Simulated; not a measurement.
Reactions of CH9AlSiSn (`[CH3][AlH][SnH2][SiH3]`).

Program: an electronic-structure code. Geometries: PBE0-D4/def2-TZVP. ΔE: electronic, gas phase. CCSD(T)/CBS is the MP2 limit (def2-TZVPP, def2-QZVPP) plus CCSD(T) − MP2 in def2-TZVPP, frozen cores. This one scheme is used for every species. Double bonds are as drawn, so ΔE can hold a change between cis and trans. Functionals use def2-TZVPP. Elements past krypton have def2 core potentials. For Ge, Sn, Te outer-core shells are correlated without core-valence functions, which leaves a few kJ/mol of doubt a bond. Scalar relativity is left out up to krypton. Each species was taken in one conformer, which may not be the lowest. Close contacts that the SMILES don't draw, and that count in the energies: Te···Al 2.86 Å in `[CH3][AlH][CH2][TeH]`.

```
                                                                                reaction  HF/CBS(def2) (kcal/mol)  r2SCAN-D4 (kcal/mol)
     `[CH3][AlH][SnH2][SiH3]` + `C=C=C[SiH3]` → `[SiH3]C=C=C[SiH3]` + `[CH3][AlH][SnH3]`                      2.2                   4.3
`[CH3][AlH][SnH2][SiH3]` + `N=C[O][AlH2]` → `[AlH2][O][SnH2][SiH3]` + `[CH3][AlH][CH]=N`                      1.3                   5.1
             `[CH3][AlH][SnH2][SiH3]` + `C/N=C\N` → `C/N=C/N[SiH3]` + `[CH3][AlH][SnH3]`                    -11.4                  -6.2
     `[CH3][AlH][SnH2][SiH3]` + `CC[TeH]` → `[CH3][AlH][CH2][TeH]` + `[CH3][SnH2][SiH3]`                      3.0                  -2.2
                  `[CH3][AlH][SnH2][SiH3]` + `CBN` → `CB[NH][AlH][CH3]` + `[SiH3][SnH3]`                    -10.2                  -7.3
        `[CH3][AlH][SnH2][SiH3]` + `[SH][GeH3]` → `[CH3][AlH][S][GeH3]` + `[SiH3][SnH3]`                    -20.2                 -19.9
               `[CH3][AlH][SnH2][SiH3]` + `OB(S)S` → `[SiH3]OB(S)S` + `[CH3][AlH][SnH3]`                    -19.6                 -12.3
       `[CH3][AlH][SnH2][SiH3]` + `FC[SiH3]` → `[CH3][AlH][CH2]F` + `[SiH3][SnH2][SiH3]`                      5.5                   4.4
         `[CH3][AlH][SnH2][SiH3]` + `C#COCF` → `C#C[O][AlH][CH3]` + `F[CH2][SnH2][SiH3]`                    -31.4                 -31.6
             `[CH3][AlH][SnH2][SiH3]` + `CCF` → `[CH3][SnH2][SiH3]` + `[CH3][AlH][CH2]F`                     17.0                  16.2
```

**Question.** Give the CCSD(T)/CBS values in the same order. (Best estimate.)

**Answer.** The program gave: 5.0, 0.8, -6.5, -2.2, -6.9, -19.0, -12.8, 4.8, -32.3, 15.5 kcal/mol.

Largest T1 diagnostic: 0.015, for `N=C[O][AlH2]`.

Wall times of runs on species here (6 to 14 atoms): PBE0-D4/def2-TZVPP single point (26 runs), 1.6 to 7.5 s each on 2 to 4 threads; r2SCAN-D4/def2-TZVPP single point (26 runs), 2.5 to 9.5 s each on 2 to 4 threads; CCSD(T)/def2-QZVPP single point, 6 s on one NVIDIA H100 GPU, with 2 threads; PBE0-D4/def2-TZVP relaxation (26 runs), 8.5 s to 2.1 min each on 2 to 4 threads, plus one NVIDIA H100 GPU for one of the runs; CCSD(T)/def2-TZVPP single point (26 runs), 2.2 s to 9.4 min each on 2 to 4 threads, plus one NVIDIA H100 GPU for 2 of the runs; PBE0-D4/def2-TZVP vibrational analysis (20 runs), 30 s to 3.8 min each on 2 to 4 threads. They ran on various AMD EPYC, Arm Neoverse and Intel Xeon processors (where recorded). Some hosts and some GPUs were shared, and the program was a development build.
